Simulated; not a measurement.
Results of a calculation; reference values are marked as such.
Cm3+, configuration [Rn] 5f6 7s1 (not the ground configuration).

Level of theory: non-relativistic Kohn-Sham, BLYP, spin-polarised, spherical densities, point nucleus; open shells are filled with parallel spins first (spin-orbit coupling, left out, can overturn this in heavy ions); relativity is left out, which matters for an element this heavy (a radial shooting solver on a logarithmic mesh with Libxc functionals).

Energy parts (hartree):
part                       energy
total                 -28396.0536
kinetic                28391.5507
electron-nucleus      -67247.3135
Hartree                10926.3790
exchange-correlation    -466.6698

Orbitals (lengths in bohr, moments of r in powers of bohr; r(max) is where P^2 peaks):
| orbital | occ. | eigenvalue (hartree) | r(max) |
|---|---|---|---|
| 1s up | 1 | -4034.657 | 0.01046 |
| 1s down | 1 | -4034.657 | 0.01046 |
| 2s up | 1 | -706.9086 | 0.05651 |
| 2s down | 1 | -706.9054 | 0.05651 |
| 2p up | 3 | -685.0087 | 0.04371 |
| 2p down | 3 | -685.0068 | 0.04371 |
| 3s up | 1 | -181.5916 | 0.1523 |
| 3s down | 1 | -181.5508 | 0.1523 |
| 3p up | 3 | -170.7734 | 0.1426 |
| 3p down | 3 | -170.7359 | 0.1426 |
| 3d up | 5 | -150.5492 | 0.1109 |
| 3d down | 5 | -150.5215 | 0.1109 |
| 4s up | 1 | -47.74140 | 0.3304 |
| 4s down | 1 | -47.72576 | 0.3304 |
| 4p up | 3 | -42.67206 | 0.3266 |
| 4p down | 3 | -42.65531 | 0.3267 |
| 4d up | 5 | -33.19755 | 0.3134 |
| 4d down | 5 | -33.17739 | 0.3135 |
| 4f up | 7 | -20.01238 | 0.2635 |
| 4f down | 7 | -19.98061 | 0.2636 |
| 5s up | 1 | -11.46797 | 0.6716 |
| 5s down | 1 | -11.33199 | 0.6704 |
| 5p up | 3 | -9.44808 | 0.6897 |
| 5p down | 3 | -9.30683 | 0.6882 |
| 5d up | 5 | -5.88284 | 0.7336 |
| 5d down | 5 | -5.73275 | 0.7316 |
| 6s up | 1 | -2.53226 | 1.410 |
| 6s down | 1 | -2.44269 | 1.423 |
| 6p up | 3 | -1.93064 | 1.527 |
| 6p down | 3 | -1.85759 | 1.546 |
| 5f up | 6 | -1.72937 | 0.8673 |
| 5f down | 0 | -1.58504 | 0.8661 |
| 7s up | 1 | -0.83548 | 3.149 |
| 7s down | 0 | -0.80123 | 3.176 |

The highest occupied level is 7s up at -22.734 eV. The configuration is held as typed, so some empty levels lie below it. The electron density at the nucleus is 6.396e+05 e/bohr^3. Summed over all electrons, <r^2> = 61.52 bohr^2, which gives a Langevin (diamagnetic) susceptibility term of -48.7 x 10^-6 cm^3/mol. The spin density at the nucleus is 20.67 e/bohr^3 (1s 0.04, 2s -0.42, 3s -1.02, 4s 0.15, 5s -4.09, 6s 4.85, 7s 21.16). Spin moment in Bohr magnetons: 7.

Timing: the run behind this needed 0.37 s (wall time) on one thread (processor not recorded).
